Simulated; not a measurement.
**Molecular dynamics of H₂₁ClO₁₀**

Input:

```yaml
accuracy: low
crystal:
  lattice:
    - [7.281708, 0.0, 0.0]
    - [0.0, 7.281708, 0.0]
    - [0.0, 0.0, 7.281708]
  atoms:
    - { symbol: O, position: [0.86561728, 0.13132971, 0.92531538] }
    - { symbol: H, position: [0.92406193, 0.08957362, 1.04069715] }
    - { symbol: H, position: [0.87369303, 0.03289688, 0.83226189] }
    - { symbol: O, position: [0.8180549, 0.47741208, 0.11289111] }
    - { symbol: H, position: [0.77056276, 0.57257066, 0.19514958] }
    - { symbol: H, position: [0.83890582, 0.37047911, 0.19158763] }
    - { symbol: O, position: [0.39006427, 0.21971646, 0.28841646] }
    - { symbol: H, position: [0.45302038, 0.30498355, 0.37226745] }
    - { symbol: H, position: [0.47199833, 0.11166813, 0.30118797] }
    - { symbol: O, position: [0.59935451, 0.48140675, 0.82172561] }
    - { symbol: H, position: [0.68053771, 0.46541273, 0.9329827] }
    - { symbol: H, position: [0.47630129, 0.44614647, 0.85961019] }
    - { symbol: O, position: [0.33895471, 0.91664982, 0.97394924] }
    - { symbol: H, position: [0.40821934, 1.01456773, 0.91088248] }
    - { symbol: H, position: [0.24024412, 0.97990281, 1.04303444] }
    - { symbol: O, position: [0.04842176, 0.09048614, 0.25088917] }
    - { symbol: H, position: [-0.0001147, 0.0289958, 0.36086334] }
    - { symbol: H, position: [0.1655308, 0.15228691, 0.28768918] }
    - { symbol: O, position: [0.14937168, 0.71755382, 0.68242012] }
    - { symbol: H, position: [0.11625407, 0.5849531, 0.71040537] }
    - { symbol: H, position: [0.22000056, 0.76339741, 0.78800008] }
    - { symbol: O, position: [0.87906791, 0.92679458, 0.60260321] }
    - { symbol: H, position: [0.77535419, 0.84350842, 0.58886795] }
    - { symbol: H, position: [0.98819621, 0.84078941, 0.6348815] }
    - { symbol: O, position: [0.06348735, 0.3689753, 0.71354178] }
    - { symbol: H, position: [0.00176174, 0.30206657, 0.81613296] }
    - { symbol: H, position: [-0.03252116, 0.36076329, 0.61756599] }
    - { symbol: O, position: [0.72646466, 0.307773, 0.5242748] }
    - { symbol: H, position: [0.67568643, 0.36379225, 0.64083529] }
    - { symbol: H, position: [0.75830418, 0.18076721, 0.55778796] }
    - { symbol: Cl, position: [0.60179406, 0.83746775, 0.26594131] }
    - { symbol: H, position: [0.48034958, 0.85387092, 0.12307312] }
basis:
  ecutwfc: 420.0
kpoints:
  mp_grid: { grid: [1, 1, 1] }
hamiltonian:
  xc: pbesol
scf:
  occupations: { method: fermi_dirac, width: 0.05 }
  lower_state_search: "off"
md:
  timestep: 0.5
  n_steps: 300
  ensemble: nvt_langevin
  temperature: 300.0
  initial_velocities: maxwell_boltzmann
  seed: 603892
  friction: 0.02
```

Run as:

```bash
$ dft run input.yaml --threads 1 --pin off --max-ram 3072MiB --backend cpu --events-out ev --progress --plain --runs-dir out
```

It starts from a partly relaxed structure (largest force component 0.50 eV/Å).

Output, in part (step lines):

```
md step     0: t =     0.00 fs  T =   290.6 K  F+E_penalty+E_count = -7003.60825605 eV  E_kin = 1.202118 eV  (9 SCF iters)
md step     1: t =     0.50 fs  T =   290.2 K  F+E_penalty+E_count = -7003.57959758 eV  E_kin = 1.200224 eV  (7 SCF iters)
md step     2: t =     1.00 fs  T =   280.3 K  F+E_penalty+E_count = -7003.51430387 eV  E_kin = 1.159363 eV  (7 SCF iters)
md step     3: t =     1.50 fs  T =   257.5 K  F+E_penalty+E_count = -7003.43235444 eV  E_kin = 1.065145 eV  (7 SCF iters)
md step     4: t =     2.00 fs  T =   249.3 K  F+E_penalty+E_count = -7003.35702237 eV  E_kin = 1.031110 eV  (7 SCF iters)
md step     5: t =     2.50 fs  T =   232.8 K  F+E_penalty+E_count = -7003.30126115 eV  E_kin = 0.962832 eV  (6 SCF iters)
md step     6: t =     3.00 fs  T =   216.7 K  F+E_penalty+E_count = -7003.27632228 eV  E_kin = 0.896354 eV  (6 SCF iters)
md step     7: t =     3.50 fs  T =   209.8 K  F+E_penalty+E_count = -7003.27830164 eV  E_kin = 0.867877 eV  (6 SCF iters)
[... lines left out ...]
md step   300: t =   150.00 fs  T =   305.5 K  F+E_penalty+E_count = -7003.20103257 eV  E_kin = 1.263596 eV  (8 SCF iters)
```

The steps, from the saved trajectory:

```tsv
time (fs)	T (K)	potential energy less start (eV)
0.0	291	0.000
5.0	251	0.274
10.0	250	0.441
15.0	240	0.602
20.0	270	0.502
25.0	208	0.690
30.0	222	0.617
35.0	253	0.648
40.0	257	0.659
45.0	235	0.681
50.0	233	0.792
55.0	226	0.831
60.0	210	0.741
65.0	228	0.697
70.0	189	0.731
75.0	216	0.729
80.0	220	0.622
85.0	227	0.660
90.0	254	0.463
95.0	244	0.511
100.0	260	0.380
105.0	334	0.249
110.0	302	0.306
115.0	348	0.221
120.0	383	0.270
125.0	389	0.311
130.0	327	0.420
135.0	374	0.241
140.0	311	0.333
145.0	298	0.357
150.0	305	0.407
```

All steps were run. A run of 0.15 ps of so small a system gives no equilibrium averages. Limits of this set-up: coarse k mesh, low accuracy level.

Mean squared displacements from the first frame to the last, about the centre of mass: O 0.33 Å², H 0.49 Å², Cl 0.33 Å².

Last frame:

```xyz
32
Lattice="7.2817 0.0000 0.0000 0.0000 7.2817 0.0000 0.0000 0.0000 7.2817" Properties=species:S:1:pos:R:3
O 6.965 1.365 6.791
H 6.973 1.698 7.708
H 6.708 0.417 6.934
O 5.425 3.365 0.883
H 4.875 4.161 1.044
H 5.265 2.768 1.629
O 2.575 1.754 2.672
H 2.654 1.935 3.624
H 3.564 1.409 2.566
O 4.221 2.720 5.793
H 4.805 2.904 6.578
H 3.472 3.325 5.814
O 2.029 6.703 7.391
H 1.980 7.557 6.841
H 1.351 6.892 8.262
O 0.678 0.237 1.875
H 0.228 -0.256 2.589
H 1.243 0.894 2.430
O 1.300 5.218 5.009
H 0.870 4.257 4.889
H 1.557 5.445 5.900
O 6.663 6.902 4.467
H 5.823 6.397 4.369
H 7.347 6.283 4.746
O 0.472 2.670 4.596
H 0.232 2.117 5.404
H -0.341 2.592 4.054
O 5.509 1.964 3.501
H 4.976 2.340 4.273
H 5.797 1.060 3.686
Cl 4.494 6.309 1.322
H 3.040 6.573 0.580
```

The run took 8.6 min on 1 thread of Arm Neoverse V2, on a shared host, peak memory 0.41 GiB.
